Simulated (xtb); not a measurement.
Cl3Pb (SMILES [Cl][Pb-]([Cl])[Cl]), charge -1, singlet, at a GFN2-xTB geometry (such geometries of metal compounds can be far from the true shape), atoms displaced at random by about 0.06 Å a coordinate; xtb 6.7.1 with GFN2-xTB.

Starting point, a job that works:

The xtb input:
```
$ xtb mol.xyz --gfn 2 --chrg -1 --uhf 0 --ohess --json

# file mol.xyz
4

Pb    -0.08403099    -0.01914365     0.41212269
Cl     2.36498054    -0.62211887    -0.69718556
Cl    -0.73704986     2.18600805    -0.67925094
Cl    -1.53633923    -1.71560841    -0.64818163
```

It converges to -16.36757 Eh.

Edit:
```diff
-$ xtb mol.xyz --gfn 2 --chrg -1 --uhf 0 --ohess --json
+$ xtb mol.xyz --gfn 3 --chrg -1 --uhf 0 --ohess --json
```

Task: What happens when this is run?

Result: --gfn 3 names no method. The program accepts it and gives the same energy as the correct input, -16.36757 Eh, so here the slip does no harm.

Edit:
```diff
-$ xtb mol.xyz --gfn 2 --chrg -1 --uhf 0 --ohess --json
+$ xtb mol.xyz --gfn 2 --chrg -1 --uhf 0 --ohess --gnf2 --json
```

Task: Predict the outcome of the edited job.

Result: An option is misspelt. The program ignores the option; the run is otherwise unchanged.

Edit:
```diff
-$ xtb mol.xyz --gfn 2 --chrg -1 --uhf 0 --ohess --json
+$ xtb mol.xyz --gfn 2 --chrg -1 --uhf 0 --ohess --iterations 3 --json
```

Task: Predict the outcome of the edited job.

Result: --iterations 3 is too few SCF cycles. The run doesn't converge: `-1- scf: Self consistent charge iterator did not converge`.
